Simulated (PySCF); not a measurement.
C3H2BrOP.
Atom-mapped SMILES: `[Br:1][c:2]1[cH:3][p:4][cH:5][o:6]1` (hydrogens: H7 on C3; H8 on C5)

Geometry (PBE0-D3(BJ)/def2-SVP, Å), atoms numbered from 1 in this order:
```
atom  x, y, z in Å
Br1    2.5014   -0.1804   -1.0880
C2     0.8140    0.0061   -0.3341
C3     0.2623    1.0826    0.2824
P4    -1.3926    0.6982    0.8207
C5    -1.1619   -0.8600    0.1596
O6     0.0353   -1.0807   -0.4118
H7     0.7819    2.0304    0.4138
H8    -1.8279   -1.7220    0.1208
```

Computed with PySCF at PBE0/pcSseg-1 and B3LYP/def2-SVPD, non-relativistic, on one gas-phase PBE0-D3(BJ)/def2-SVP geometry that isn't relaxed in the solvent. The solvent is an IEF-PCM continuum (Bondi radii, 1.10 Å for H, scaled by 1.2). The model holds no explicit solvent molecules, cavitation or dispersion. Spin–orbit coupling is left out although an atom past zinc is present.

Gas phase at PBE0/pcSseg-1: HOMO -7.01 eV, LUMO -1.20 eV, dipole 0.10 D.

Problem. What does the continuum do to the energy, the frontier levels and the dipole at PBE0/pcSseg-1 in acetonitrile and dimethylsulfoxide?

Solution. 
| solvent | ε | E(solvent) − E(gas) (kcal/mol) | polarisation term (kcal/mol) | distortion of the solute (kcal/mol) | HOMO (eV) | LUMO (eV) | dipole (D) |
| --- | --- | --- | --- | --- | --- | --- | --- |
| acetonitrile | 35.69 | -2.43 | -2.67 | 0.24 | -6.94 | -1.13 | 0.16 |
| dimethylsulfoxide | 46.83 | -2.46 | -2.70 | 0.24 | -6.94 | -1.13 | 0.16 |

The polarisation term is half the interaction of the solute with the surface charges that it induces; the rest is the cost of distorting the solute's density. The sum is the electrostatic part of solvation alone. From acetonitrile to dimethylsulfoxide the lowering changes by a factor 1.01, Onsager's factor (ε − 1)/(2ε + 1) by 1.01 and ε itself by 1.3.

Problem. Which Mulliken charges (PBE0/pcSseg-1) respond most in acetonitrile (means over atoms taken as equivalent)?

Solution. 
```
atoms                        environment  gas (e)  solvent (e)  change
   P4           phosphorus bonded to 2 C   +0.402       +0.370  -0.032
   H8                  aromatic hydrogen   +0.142       +0.166  +0.024
   H7                  aromatic hydrogen   +0.136       +0.155  +0.019
   O6                  furan-type oxygen   -0.324       -0.333  -0.009
   C5  aromatic CH next to a ring oxygen   -0.155       -0.148  +0.007
   C2               aromatic C–Br carbon   +0.252       +0.244  -0.008
  Br1                       aryl bromine   -0.047       -0.052  -0.005
   C3                 aromatic CH carbon   -0.405       -0.403  +0.002
```

Problem. Which Mayer bond orders change most in acetonitrile?

Solution. 
| bond | length (Å) | gas | solvent | change |
| --- | --- | --- | --- | --- |
| Br1–C2 | 1.858 | 1.046 | 1.034 | -0.012 |
| O6–C2 | 1.339 | 1.070 | 1.063 | -0.007 |
| C5–H8 | 1.090 | 0.957 | 0.951 | -0.006 |
| C2–C3 | 1.358 | 1.513 | 1.517 | +0.004 |
| C3–H7 | 1.089 | 0.964 | 0.961 | -0.003 |
| C3–P4 | 1.782 | 1.131 | 1.130 | -0.001 |
| C5–O6 | 1.345 | 1.070 | 1.069 | -0.001 |
| P4–C5 | 1.708 | 1.553 | 1.553 | 0.000 |

Problem. How do the nuclear quadrupole coupling constants eQVzz/h respond in acetonitrile?

Solution. 
| nucleus | Q (barn) | gas (MHz) | solvent (MHz) | η gas | η solvent |
| --- | --- | --- | --- | --- | --- |
| 79Br at Br1 | 0.313 | 610.17 | 604.68 | 0.05 | 0.05 |
| 17O at O6 | -0.0256 | -8.99 | -8.92 | 0.05 | 0.05 |

Gas phase at B3LYP/def2-SVPD: HOMO -6.76 eV, LUMO -1.42 eV, dipole 0.14 D.

Problem. What does the continuum do to the energy, the frontier levels and the dipole at B3LYP/def2-SVPD in acetonitrile?

Solution. 
| solvent | ε | E(solvent) − E(gas) (kcal/mol) | polarisation term (kcal/mol) | distortion of the solute (kcal/mol) | HOMO (eV) | LUMO (eV) | dipole (D) |
| --- | --- | --- | --- | --- | --- | --- | --- |
| acetonitrile | 35.69 | -2.25 | -2.53 | 0.28 | -6.67 | -1.32 | 0.20 |

Problem. How does the static polarisability (B3LYP/def2-SVPD, frozen core, with the continuum's full static response) change?

Solution. 
```json
{"medium": "gas", "isotropic (au)": "83.3", "principal values (au)": "55.7, 78.5, 115.6", "⟨r²⟩ of the electrons (bohr²)": "1156.7"}
{"medium": "acetonitrile", "isotropic (au)": "118.8", "principal values (au)": "80.4, 114.3, 161.8", "⟨r²⟩ of the electrons (bohr²)": "1156.6"}
```

The isotropic value in acetonitrile is 1.43 times the gas-phase one; no cavity-field correction is applied. ⟨r²⟩ is taken about the centre of nuclear charge.

Wall times with 8 atoms in the input: PBE0/pcSseg-1 NMR shielding (3 runs), 11 to 12 s each; TDDFT B3LYP/def2-SVPD (2 runs), 16 to 91 s each. They ran on one thread of Arm Neoverse V2. Each time covers all that its run computed. The hosts were shared with other jobs.
